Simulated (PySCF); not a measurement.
C₄H₁₁N, charge +1, doublet, geometry from GFN2-xTB (a state made from the parent by changing its charge; the spin is typed, not shown lowest).

Input for PySCF:
```python
from pyscf import gto, scf, cc

mol = gto.M(
    atom='''
C     2.30391617   -0.53154442    0.05255372
C     0.84915960   -0.32173273    0.40652730
N     0.08665165    0.19395052   -0.65633846
C    -1.29381078    0.48721951   -0.61021704
C    -1.97021742    0.20891355    0.71091586
H     2.41097579   -1.23583190   -0.77046569
H     2.77732660    0.40478717   -0.23728982
H     2.84115753   -0.92962558    0.90833277
H     0.75604410    0.34740654    1.28176569
H     0.39551569   -1.26713827    0.75706355
H     0.57019634    0.36987300   -1.52991278
H    -1.43949850    1.54476482   -0.89499663
H    -1.79990274   -0.06922387   -1.41951804
H    -1.53179193    0.79643946    1.51670805
H    -1.89792894   -0.84322220    0.98384332
H    -3.02294096    0.46698170    0.64015981
''',
    basis='sto-3g',
    charge=1,
    spin=1,
    verbose=4,
)

mf = scf.UHF(mol)
mf.kernel()

mycc = cc.CCSD(mf)
mycc.kernel()
et = mycc.ccsd_t()
print('E(CCSD(T)) = %.10f' % (mycc.e_tot + et))
```

Question: Give the number of basis functions at the level CCSD(T)/STO-3G in PySCF.

Answer: 36

Question: What nuclear repulsion energy does CCSD(T)/STO-3G give?

Answer: 192.9785 Eh

Question: Predict the total energy from CCSD(T)/STO-3G.

Answer: -209.9062 Eh

Question: What SCF-reference Mulliken (on the basis functions themselves) charges in atom order does CCSD(T)/STO-3G give?

Answer: C1 -0.19, C2 -0.02, N3 -0.08, C4 -0.02, C5 -0.19, H6 0.09, H7 0.09, H8 0.12, H9 0.14, H10 0.14, H11 0.32, H12 0.14, H13 0.14, H14 0.09, H15 0.09, H16 0.12

Question: Predict the SCF-reference <S^2> from CCSD(T)/STO-3G.

Answer: 0.764

Question: Give the coupled-cluster correlation energy (without the perturbative part) at the level CCSD(T)/STO-3G.

Answer: -0.3286 Eh

These values belong to the state on which the SCF converged, which isn't shown to be the lowest.
